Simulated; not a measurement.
Ionisation ladder of einsteinium, from Es LXXXIX to Es XCIX. Each ion is in the ground configuration listed by NIST, and IE = E(next ion) - E(this ion), with E = 0 for the bare nucleus. Method: Dirac Kohn-Sham, PBE, spin-unpolarised, spherical densities, point nucleus; open shells are shared between the two j in proportion to 2j + 1; computed with a radial shooting solver on a logarithmic mesh with Libxc functionals.

| species | configuration | IE, Delta-SCF (eV) | -e(HOMO) (eV) | HOMO | IE, NIST (eV) | kind | error (eV) |
|---|---|---|---|---|---|---|---|
| Es LXXXIX | [Ne] 3s1 | 14722.9 | 14630.2 | 3s1/2 | 14700 | theory | +22.9 |
| Es XC | [Ne] | 31687 | 29522 | 2p3/2 | 29700 | theory | +1987.4 |
| Es XCI | [He] 2s2 2p5 | 32193 | 30007 | 2p3/2 | 30100 | theory | +2093.2 |
| Es XCII | [He] 2s2 2p4 | 32701 | 30493 | 2p3/2 | 30700 | theory | +2000.8 |
| Es XCIII | [He] 2s2 2p3 | 33210 | 30981 | 2p3/2 | 31100 | theory | +2109.6 |
| Es XCIV | [He] 2s2 2p2 | 33719 | 31469 | 2p3/2 | 37400 | theory | -3681.1 |
| Es XCV | [He] 2s2 2p1 | 34227 | 31957 | 2p3/2 | 38100 | theory | -3872.7 |
| Es XCVI | [He] 2s2 | 39177 | 38944 | 2s1/2 | 38900 | theory | +276.5 |
| Es XCVII | [He] 2s1 | 39632 | 39407 | 2s1/2 | 39451 | theory | +180.5 |
| Es XCVIII | [He] | 155694 | 154721 | 1s1/2 | 154344 | theory | +1350.0 |
| Es XCIX | 1s1 | 157509 | 156652 | 1s1/2 | 156927 | theory | +582.1 |

Reference values: NIST Atomic Spectra Database (exp. = measured, semi-emp. = semi-empirical, theory = theoretical value adopted there). Errors are taken from the NIST values before rounding. The ionisation energy per charge of the ion left behind rises most, in proportion, at Es XCVIII ([He]), from 408.58 to 1588.7 eV. Spin polarisation and multiplet splitting are left out, so open shells lie too high by an amount that depends on their filling. Sharing an open shell by 2j + 1 raises it above the true ground level by a part of the spin-orbit splitting, which enters the differences from NIST. Nuclear size, the Breit interaction and QED, all absent here, shift the 1s and 2s values of heavy ions.

Beside tabulated values, note that spin-unpolarised runs miss the spin-polarisation part of the exchange energy of open shells.

Timing: 11 timed runs behind this needed 0.02 to 0.05 s of wall time each (median 0.04 s), on one thread (processor not recorded).
